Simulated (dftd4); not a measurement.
C6H5, charge +1, singlet, geometry from GFN2-xTB (a state made from the parent by changing its charge); D4 for pbe (dftd4).

dftd4 was given this input:
```
$ dftd4 mol.xyz --func pbe --charge 1 --json dftd4.json --noedisp --property

# file mol.xyz
11

C     -1.20625571     0.30686346     0.01768822
C     -0.47037511     1.40125300     0.00954867
C      0.89466640     1.01448359    -0.01054969
C      1.25177523    -0.31844333    -0.01835571
C      0.30117292    -1.31869719    -0.00698579
C     -1.08274824    -1.00614870     0.01322593
H     -0.76997613     2.43505510     0.01592288
H      1.62193312     1.81476787    -0.01917587
H      2.30089124    -0.58533149    -0.03373968
H      0.55764352    -2.36923774    -0.01278488
H     -1.83990468    -1.77111870     0.02234774
```

Predict the main parts of the log of this dftd4 run.


```
                    ____  _____ _____     ____  _  _
      -------------|  _ \|  ___|_   _|---|  _ \| || |------------
     |             | | | | |_    | | ___ | | | | || |_           |
     |             | |_| |  _|   | ||___|| |_| |__   _|          |
     |             |____/|_|     |_|     |____/   |_|            |
     |             ===================================           |
     |            E. Caldeweyher, S. Ehlert & S. Grimme          |
     |          Mulliken Center for Theoretical Chemistry        |
     |                    University of Bonn                     |
      -----------------------------------------------------------

Rational (Becke-Johnson) damping: pbe-D4-ATM
---------------------
  s6         1.0000
  s8         0.9595
  s9         1.0000
  a1         0.3857
  a2         4.8069
 alp        16.0000
--------------------

Atomic data, radii in Ångström:
------------------------------------------------------
   Z          R(cov)      r4/r2   hardness         EN
------------------------------------------------------
   6 C        1.0000     1.6431     0.4220     2.5500
   1 H        0.4267     1.0622     0.4726     2.2000
------------------------------------------------------

Atomic reference systems (in atomic units):
----------------------------------------------------------------------------
   Z        #      CN     q+Z       C6(AA)   #      CN     q+Z       C6(AA)
----------------------------------------------------------------------------
   6 C      1  0.0000  6.0000      49.3833   2  0.9189  5.8288      52.1688
            3  1.9079  5.8579      35.6972   4  2.8312  5.7775      35.8445
            5  3.7487  5.7435      28.6317   6  2.9183  5.8956      32.2504
            7  0.8556  6.2103      25.6194
   1 H      1  0.0000  1.0000       7.6362   2  0.8942  1.0000       3.0374
----------------------------------------------------------------------------

Atomic properties (in atomic units):
----------------------------------------------------------------------------
     #    Z              CN          q      C6(AA)        C8(AA)   alpha(0)
----------------------------------------------------------------------------
     1    6 C        2.2085     0.0546     29.7898      861.5723     8.8199
     2    6 C        2.9021     0.0051     29.4211      850.9089     8.8656
     3    6 C        3.0232    -0.0133     29.8211      862.4768     8.9300
     4    6 C        2.9092    -0.0193     30.0293      868.4999     8.9573
     5    6 C        3.0232    -0.0133     29.8211      862.4768     8.9300
     6    6 C        2.9021     0.0051     29.4211      850.9089     8.8656
     7    1 H        0.9260     0.2012      1.0926       13.2082     1.6346
     8    1 H        0.9255     0.1924      1.1381       13.7574     1.6683
     9    1 H        0.9254     0.1941      1.1291       13.6495     1.6617
    10    1 H        0.9255     0.1924      1.1381       13.7574     1.6683
    11    1 H        0.9260     0.2012      1.0926       13.2082     1.6346
----------------------------------------------------------------------------

Molecular properties (in atomic units):
----------------------------------------
 molecular C6                1443.2000
 molecular C8               37737.3595
----------------------------------------

Dispersion energy:      -8.8146959040790E-03 Eh

[Info] JSON dump of results written to 'dftd4.json'
```
